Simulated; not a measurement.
The same path of C$_{2}$H$_{7}$AlBN (12 atoms, charge 0, multiplicity 1) was run twice with different band settings. Lost on the way: C3–H9. Made: B1–H9.

Theory: RKS B3LYP-D4/STO-3G.

Relaxed end points:

```xyz
12
Properties=species:S:1:pos:R:3
B -0.842 1.308 0.759
N 0.419 0.778 0.885
C 0.982 -0.099 -0.205
C 0.175 -1.500 -0.218
Al -0.398 -0.242 -1.468
H -1.429 1.875 1.594
H -1.356 1.138 -0.320
H 0.945 0.809 1.792
H 2.081 -0.134 -0.164
H -0.282 -1.781 0.739
H 0.807 -2.322 -0.583
H -1.024 0.116 -2.775
```

```xyz
12
Properties=species:S:1:pos:R:3
B 0.065 1.949 0.879
N 0.312 0.380 0.750
C 0.109 -0.391 -0.298
C 0.133 -1.949 -0.438
Al -0.708 -1.004 -1.838
H -0.727 2.062 1.748
H -0.323 2.320 -0.165
H 0.665 -0.123 1.620
H 1.107 2.403 1.194
H -0.299 -2.518 0.399
H 1.140 -2.340 -0.663
H -1.396 -0.844 -3.153
```

Common settings: movable images 5; climbing image yes; optimiser quadratic models (default); start path through a guess of the saddle point; force threshold 0.05 eV/Å; iteration limit 60; end points relaxed.

| run | spring |
| --- | --- |
| 1 | 5.0 eV/Å² |
| 2 | 50.0 eV/Å² |

Problem. What does each run give, and how far can it be trusted?

Solution. Run 1: converged after 36 iterations, highest image 2.807 eV above the first end. Neighbouring images differ by up to 2.1 eV, so the band resolves the path poorly. A vibrational analysis at the climbing image gives one clearly imaginary mode, 525i cm⁻¹: a first-order saddle point.
Run 2: converged after 38 iterations, highest image 2.807 eV above the first end. Neighbouring images differ by up to 2.1 eV, so the band resolves the path poorly. Another band between the same ends (5 images) ends at a top of the same energy, where a vibrational analysis finds 1 clearly imaginary mode.
The orbitals stay closed-shell, which can raise the energy where a bond breaks towards radicals; this wasn't checked here. Limits of this set-up: minimal basis.

Wall times: B3LYP-D4/STO-3G relaxation (2 runs, 12 atoms), 62 to 73 s each; B3LYP-D4/STO-3G vibrational analysis, 2 min; B3LYP-D4/STO-3G path search (2 runs, 12 atoms), 7 to 7.4 min each. They ran on one thread of Arm Neoverse V1. Launch command: `dft run input.yaml --threads 1 --pin off --max-ram 2048MiB --backend cpu --events-out ev --progress --plain --runs-dir out`. This isn't a like-for-like benchmark. The hosts were shared with other jobs. The program was a development build.
